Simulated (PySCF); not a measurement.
Compound: C₈H₁₀OSi₂.
Structure used (PBE0-D3(BJ)/def2-SVP), in Å, numbered top down from 1:
```xyz
21
C8H10OSi2 angstrom
Si     3.7212    0.5023   -0.7731
O      2.0445    0.5937   -0.7954
C      1.1394   -0.2076   -0.1897
C      1.5076   -1.3267    0.5675
C      0.5373   -2.1232    1.1709
C     -0.8197   -1.8200    1.0300
C     -1.1976   -0.7107    0.2800
C     -0.2205    0.1036   -0.3344
C     -0.7341    1.2503   -1.1014
C     -2.0738    1.4182   -1.1483
Si    -2.8675    0.0431   -0.1596
H      4.1773    1.6590   -1.5853
H      4.1857   -0.7823   -1.3756
H      4.2321    0.6013    0.6262
H      2.5653   -1.5782    0.6860
H      0.8482   -2.9912    1.7574
H     -1.5691   -2.4550    1.5090
H     -0.0182    1.9129   -1.5971
H     -2.5306    2.2442   -1.6971
H     -3.7429   -0.8697   -0.9585
H     -3.6497    0.5018    1.0302
```

Level: PBE0/pcSseg-1 in PySCF, non-relativistic, on one gas-phase PBE0-D3(BJ)/def2-SVP geometry that isn't relaxed in the solvent. The solvent is an IEF-PCM continuum (Bondi radii, 1.10 Å for H, scaled by 1.2). Specific hydrogen bonds and non-electrostatic terms are outside this model.

Gas phase at PBE0/pcSseg-1: HOMO -6.40 eV, LUMO -1.45 eV, dipole 1.52 D.

Task: What does the continuum do to the energy, the frontier levels and the dipole at PBE0/pcSseg-1 in acetonitrile and dimethylsulfoxide?

Result: 
| solvent | ε | E(solvent) − E(gas) (kcal/mol) | polarisation term (kcal/mol) | distortion of the solute (kcal/mol) | HOMO (eV) | LUMO (eV) | dipole (D) |
| --- | --- | --- | --- | --- | --- | --- | --- |
| acetonitrile | 35.69 | -3.47 | -3.97 | 0.50 | -6.49 | -1.55 | 1.92 |
| dimethylsulfoxide | 46.83 | -3.52 | -4.03 | 0.51 | -6.49 | -1.56 | 1.92 |

The first energy column is the sum of the next two and covers electrostatics alone. From acetonitrile to dimethylsulfoxide the lowering changes by a factor 1.01, Onsager's factor (ε − 1)/(2ε + 1) by 1.01 and ε itself by 1.3.

Task: Which radius a makes the point-dipole formula ΔE = −[(ε − 1)/(2ε + 1)]·μ²/a³ give the value in dimethylsulfoxide, with the gas-phase dipole?

Result: μ = 0.599 au and |ΔE| = 0.00560 Eh give a = 1.66 Å; the farthest nucleus lies 4.56 Å from the centroid of the nuclei, so such a sphere wouldn't even hold the nuclei. The formula assumes a rigid point dipole at the centre of a sphere.

Task: Give the dipole vector in the frame of the coordinates (D, pointing from negative to positive charge), gas and dimethylsulfoxide.

Result: Gas (1.47, -0.35, 0.20), solvent (1.78, -0.62, 0.38). Its length changes by +26 % and its direction by 7°.

Task: Which Mulliken charges (PBE0/pcSseg-1) respond most in acetonitrile (means over atoms taken as equivalent)?

Result: 
```csv
atoms,environment,gas (e),solvent (e),change
H15,aromatic hydrogen,+0.123,+0.146,+0.023
H16,aromatic hydrogen,+0.094,+0.113,+0.019
H17,aromatic hydrogen,+0.086,+0.103,+0.017
C7,substituted aromatic carbon,-0.297,-0.314,-0.017
H19,vinylic hydrogen,+0.114,+0.130,+0.016
C9,alkene CH carbon,+0.008,-0.007,-0.015
```

Task: How do the nuclear quadrupole coupling constants eQVzz/h respond in acetonitrile?

Result: 
| nucleus | Q (barn) | gas (MHz) | solvent (MHz) | η gas | η solvent |
| --- | --- | --- | --- | --- | --- |
| 17O at O2 | -0.0256 | -9.90 | -9.89 | 0.18 | 0.17 |

Cost: 3 timed runs behind this (PBE0/pcSseg-1 NMR shielding; inputs of 21 atoms) needed 60 to 72 s of wall time each, on one thread of Arm Neoverse V1. The hosts were shared, so the times are rough.
